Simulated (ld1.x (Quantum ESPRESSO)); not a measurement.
Am: TM pseudisation with LDA (PZ), scalar-relativistic reference atom.

```json
{
  "Element": "americium",
  "Generator": "ld1.x (Quantum ESPRESSO) 7.5",
  "Type": "norm-conserving Troullier–Martins (Kleinman–Bylander form)",
  "Functional": "LDA (PZ)",
  "Relativity": "scalar-relativistic",
  "Frozen core": "[Xe] 4f14 5d10 6s2",
  "Valence charge": "15",
  "Reference configuration": "5f7 6p6 6d0 7s2 7p0",
  "Partial waves": "7s (bound): rc 3.55 bohr; 6p (bound): rc 2.00 bohr; 5f (bound): rc 1.65 bohr; 6d (bound, empty): rc 3.60 bohr",
  "Local potential": "the d channel",
  "Core correction": "none"
}
```

All-electron outer shells of the reference configuration (LDA (PZ), scalar-relativistic, ld1.x):

| shell | level (eV) | outermost node (bohr) | outermost maximum (bohr) |
| --- | --- | --- | --- |
| 5d | -111.20 | 0.41 | 0.75 |
| 6s | -51.07 | 0.73 | 1.26 |
| 6p | -23.03 | 0.83 | 1.52 |
| 7s | -4.07 | 1.66 | 3.39 |
| 5f | -2.68 | 0.41 | 0.96 |
| 6d | -1.35 | 1.01 | 2.45 |
| 7p | -1.00 | 2.15 | 5.12 |

Calculated quality:

```json
{
  "Cutoffs needed": "110 Ry and 120 Ry (the cutoffs (Ry, on a coarse ladder) from which the occupation-weighted sum of valence levels, in a spherical-Bessel basis at the reference potential, stays within 10 and 1 mRy of its value at 400 Ry)",
  "Ghost test": "ghost state, extra bound levels that the all-electron valence spectrum of the same l lacks: s at -8.4 eV; a true bound ghost makes a file unfit for plane-wave use (spherical-Bessel basis up to 400 Ry, 20 bohr box)",
  "Configuration tests": "3 of 9 tests not solved or not reliable; not counted: 5f6 6p6 6d0 7s2 7p0 (solver errors, printed error -1204 eV); 5f7 6p6 6d0 7s2 7p0 (spin-polarised) (solver errors, printed error -1649 eV); 5f7 6p6 6d0 7s1 7p0 (spin-polarised) (solver errors, printed error -1315 eV)"
}
```

Generation and tests took about 4.6 s on one core of a shared server CPU.
